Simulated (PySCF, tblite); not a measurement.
Isomers of C5H12P2, one GFN2-xTB conformer each. Single-point energies are computed at PBE0/pcSseg-1 (PySCF, gas phase, no added dispersion term), electronic only.

```
           SMILES  GFN2-xTB relative energy (kJ/mol)
     C/C=P/CP(C)C                              182.2
     C=C(C)P(C)CP                              186.8
      CP(CP)C1CC1                              169.5
        PP1CCCCC1                                0.0
[H]/P=P/C(C)(C)CC                               75.7
        CP1CCPCC1                               78.6
 C=CC[P@](=C)(C)P                              294.7
       C=CP(P)CCC                              137.0
```

Conformers: `[CH3:1]/[CH:2]=[P:3]/[CH2:4][P:5]([CH3:6])[CH3:7]` with C2–P3–C4–P5 60°, P3–C4–P5–C6 171°; `[CH2:1]=[C:2]([CH3:3])[P:4]([CH3:5])[CH2:6][PH2:7]` with C1–C2–P4–C5 150°, C2–P4–C6–P7 73°, P4–C6–P7–H -49° and 43°; `[CH3:1][P:2]([CH2:3][PH2:4])[CH:5]1[CH2:6][CH2:7]1` with C1–P2–C3–P4 83°, P2–C3–P4–H -48° and 44°, C1–P2–C5–C6 -95°; `[PH2:1][P:2]1[CH2:3][CH2:4][CH2:5][CH2:6][CH2:7]1` with H–P1–P2–C3 178° and 86°, P1–P2–C3–C4 54°, P2–C3–C4–C5 59°, C3–C4–C5–C6 -65°, C4–C5–C6–C7 65°; `[H]/[P:7]=[P:6]/[C:3]([CH2:2][CH3:1])([CH3:4])[CH3:5]` with C1–C2–C3–C4 177°, C2–C3–P6–P7 -137°; `[CH3:1][P:2]1[CH2:3][CH2:4][PH:5][CH2:6][CH2:7]1` with C1–P2–C3–C4 -164°, P2–C3–C4–P5 74°, C3–C4–P5–C6 -65°, C4–P5–C6–C7 65°; `[CH2:1]=[CH:2][CH2:3][P@:4](=[CH2:5])([CH3:6])[PH2:7]` with C1–C2–C3–P4 108°, C2–C3–P4–C5 -76°, C3–P4–P7–H 173° and -95°; `[CH2:1]=[CH:2][P:3]([PH2:4])[CH2:5][CH2:6][CH3:7]` with C1–C2–P3–P4 -20°, C2–P3–P4–H 173° and 81°, C2–P3–C5–C6 172°, P3–C5–C6–C7 178°.

Q: What does PBE0/pcSseg-1 give for the same structures?

A: 
```csv
SMILES,PBE0/pcSseg-1 E (Eh),PBE0/pcSseg-1 (kJ/mol),GFN2-xTB (kJ/mol),point group
PP1CCCCC1,-879.91158,0.0,0.0,–
CP1CCPCC1,-879.90559,15.7,78.6,Cs
[H]/P=P/C(C)(C)CC,-879.88780,62.4,75.7,C1
C/C=P/CP(C)C,-879.87745,89.6,182.2,C1
C=CP(P)CCC,-879.87197,104.0,137.0,C1
C=C(C)P(C)CP,-879.87021,108.6,186.8,C1
CP(CP)C1CC1,-879.86618,119.2,169.5,C1
C=CC[P@](=C)(C)P,-879.82058,238.9,294.7,C1
```

Both levels put the same isomer lowest; measured from each level's own lowest isomer, the values differ by up to 92.6 kJ/mol (C/C=P/CP(C)C: 182.2 against 89.6). As drawn, the highest has a C=C bond outside aromatic rings, which the lowest lacks. Neighbours about 10 kJ/mol apart or less (C=CP(P)CCC and C=C(C)P(C)CP) can change places with a better method, another conformer or zero-point energy.

Q: Which frontier levels, dipoles and rotational constants go with these structures?

A: 
```
           SMILES  HOMO (eV, PBE0/pcSseg-1)  LUMO (eV)  dipole (D)       A, B, C (MHz)
        PP1CCCCC1                     -6.10       0.51        1.04    2436, 1441, 1354
        CP1CCPCC1                     -6.58       0.76        0.47    3187, 1303, 1059
[H]/P=P/C(C)(C)CC                     -6.94      -2.53        1.35    2401, 1255, 1128
     C/C=P/CP(C)C                     -6.58      -1.33        0.95  3420, 865.6, 854.8
       C=CP(P)CCC                     -6.28      -0.19        0.72   2614, 1019, 833.7
     C=C(C)P(C)CP                     -6.71      -0.19        1.95    2102, 1290, 1006
      CP(CP)C1CC1                     -6.81       0.59        1.81  3597, 904.5, 782.9
 C=CC[P@](=C)(C)P                     -5.26      -0.20        1.35    2123, 1308, 1034
```

Q: What happens when harmonic zero-point energies from GFN2-xTB frequencies are added?

A: 
```csv
SMILES,ZPE (kJ/mol),electronic (kJ/mol),with ZPE (kJ/mol)
PP1CCCCC1,414.3,0.0,0.0
CP1CCPCC1,410.5,15.7,11.9
[H]/P=P/C(C)(C)CC,415.4,62.4,63.5
C/C=P/CP(C)C,405.4,89.6,80.8
C=CP(P)CCC,401.8,104.0,91.5
C=C(C)P(C)CP,396.5,108.6,90.9
CP(CP)C1CC1,400.0,119.2,105.0
C=CC[P@](=C)(C)P,387.4,238.9,212.1
```

The zero-point energies span 28.0 kJ/mol. The lowest isomer stays, but the order above it changes.

Wall times with 19 atoms in the input, where recorded: PBE0/pcSseg-1 NMR shielding in PySCF (8 runs), 27 s to 2 min each. They ran on one thread of Arm Neoverse N1 or Arm Neoverse V2 (where recorded). The times give a sense of scale. Some hosts were shared with other jobs, which can slow a run.
